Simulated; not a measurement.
One step, two centres

1,2-elimination, with the central atom changed down its group and all else kept; in the first member these bonds form or tighten: C–H; these break or loosen: B–C, C–H.

Gas-phase electronic energies, without zero-point energy, by CCSD(T) at an estimated basis limit (MP2 extrapolated from triple and quadruple zeta, plus CCSD(T) − MP2 in triple zeta); the program, def2-TZVPP and QZVPP, frozen cores, on PBE0-D4/def2-TZVP structures. Extrapolation: Hartree–Fock as exp(−7.88 √X), correlation as X^−2.97. All energies, in kJ/mol, count from the reactant; the end structure is reached by relaxing down from the saddle. Brackets give SMILES, or, where every atom is bracketed, only which atoms are joined. Steps whose reference was doubtful or whose search ended elsewhere are left out.

| reactants | products | saddle | end structure | saddle by PBE-D4/TZ |
| --- | --- | --- | --- | --- |
| C₃H₉B ([CH3][B]([CH3])[CH3]) | C₂H₅B ([CH2][B][CH3]) + CH₄ | 275.0 | 181.3 | 243.7 |
| C₃H₉Al ([CH3][Al]([CH3])[CH3]) | C₂H₅Al ([CH2][Al][CH3]) + CH₄ | ? | 248.0 | 294.8 |

Problem. What is the height of the saddle for C₃H₉Al ([CH3][Al]([CH3])[CH3])? (An estimate is asked for; the value comes from the calculation.)

Solution. The calculation gives: 332.3 kJ/mol relative to the reactant, the higher of the two.

Problem. How do the PBE-D4 saddles lie against the coupled-cluster estimate?

Solution. Both lower, by 31.3 to 37.5 kJ/mol.

T1 diagnostic: at most 0.013.

For scale, one of the runs: CCSD(T)/def2-TZVPP, 261 basis functions, launched by `dft run in.yaml --threads 4 --pin off --events-out ev --progress --plain --max-ram 9574MiB`. The run took 92 s on 4 CPU threads of an Arm Neoverse V2 (shared host), with 6.1 GiB of host memory at its peak.
